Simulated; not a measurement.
Values are calculated unless marked as measured or tabulated.
Problem. Mean orbital radii <r> (bohr) of the americium ion Am+, [Rn] 5f7 7s1, of relativity; Dirac values are averaged over j with weights 2j + 1. Spin-unpolarised spherical Kohn-Sham, PBEsol, point nucleus unless stated (finite: rms radius 5.9048 fm), a radial shooting solver on a logarithmic mesh with Libxc functionals. A level marked "c x" has the speed of light scaled by that factor and shares open shells by 2j + 1; other Dirac levels either fill j = l - 1/2 first or share by 2j + 1.

| shell | non-rel. |
|---|---|
| 3d | 0.1355 |
| 4s | 0.3507 |
| 4p | 0.3495 |
| 4d | 0.3444 |
| 4f | 0.3287 |
| 5s | 0.7178 |
| 5p | 0.7464 |
| 5d | 0.8248 |
| 6s | 1.629 |
| 6p | 1.843 |
| 5f | 1.202 |
| 7s | 4.327 |

Give the values at the level "Dirac, c x 2".

Solution. 
shell  Dirac, c x 2  change of magnitude (%)
3d           0.1348                    -0.51
4s           0.3401                    -3.03
4p           0.3440                    -1.56
4d           0.3433                    -0.30
4f           0.3299                    +0.36
5s           0.6970                    -2.89
5p           0.7360                    -1.40
5d           0.8245                    -0.03
6s            1.575                    -3.32
6p            1.818                    -1.40
5f            1.230                    +2.39
7s            4.199                    -2.96

Timing: of two timed runs behind this, the shorter needed 0.2 s of wall time and the longer 0.29 s, on one thread of Arm Neoverse N1. The hosts were shared with other jobs.
